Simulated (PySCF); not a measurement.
Compound: C6H9NS.
Bonds: C1–C2, C2–C3 (triple), C3–C4, C4–N5, N5–C6, N5–C7, C7–S8 (double). Hydrogens: H9, H10, H11 on C1; H12, H13 on C4; H14, H15, H16 on C6; H17 on C7.

All values: wB97X-D/def2-SVPD (PySCF, non-relativistic), on one gas-phase PBE0-D3(BJ)/def2-SVP geometry that isn't relaxed in the solvent. The solvent is an IEF-PCM continuum (cavity from Bondi-type radii × 1.2). Specific hydrogen bonds and non-electrostatic terms are outside this model.

Gas phase at wB97X-D/def2-SVPD: HOMO -7.94 eV, LUMO 0.82 eV, dipole 5.24 D.

Q: What does the continuum do to the energy, the frontier levels and the dipole at wB97X-D/def2-SVPD in chloroform and acetonitrile?

A: 
| solvent | ε | E(solvent) − E(gas) (kcal/mol) | polarisation term (kcal/mol) | distortion of the solute (kcal/mol) | HOMO (eV) | LUMO (eV) | dipole (D) |
| --- | --- | --- | --- | --- | --- | --- | --- |
| chloroform | 4.711 | -6.42 | -7.78 | 1.36 | -8.23 | 0.69 | 6.79 |
| acetonitrile | 35.69 | -9.02 | -11.77 | 2.75 | -8.36 | 0.63 | 7.44 |

Polarisation term: ½ Σ q·V over the induced surface charges. Distortion: the rise of the solute's own energy as its density leaves the gas-phase optimum. From chloroform to acetonitrile the lowering changes by a factor 1.41, Onsager's factor (ε − 1)/(2ε + 1) by 1.35 and ε itself by 7.6.

Q: Which radius a makes the point-dipole formula ΔE = −[(ε − 1)/(2ε + 1)]·μ²/a³ give the value in acetonitrile, with the gas-phase dipole?

A: μ = 2.062 au and |ΔE| = 0.01437 Eh give a = 2.76 Å; the farthest nucleus lies 4.09 Å from the centroid of the nuclei, so such a sphere wouldn't even hold the nuclei. The formula assumes a rigid point dipole at the centre of a sphere.

Q: How does the static polarisability (wB97X-D/def2-SVPD, frozen core, with the continuum's full static response) change?

A: 
```csv
medium,isotropic (au),principal values (au),⟨r²⟩ of the electrons (bohr²)
gas,107.3,"80.1, 98.9, 142.8",1684.5
chloroform,134.6,"102.0, 123.4, 178.2",1684.7
acetonitrile,147.9,"114.7, 135.5, 193.4",1684.7
```

The isotropic value in acetonitrile is 1.38 times the gas-phase one; no cavity-field correction is applied. ⟨r²⟩ is taken about the centre of nuclear charge.

Conformer computed: `[CH3:1][C:2]#[C:3][CH2:4][N:5]([CH3:6])[CH:7]=[S:8]`: C3–C4–N5–C6 62°, C4–N5–C7–S8 -1°.

Note: wB97X-D ran without an empirical dispersion term, which enters the total energy and its gradient alone.

Run times: 3 timed runs behind this (TDDFT wB97X-D/def2-SVPD; inputs of 17 atoms) took 1.8 to 2.4 min of wall time each, on one thread (processor not recorded).
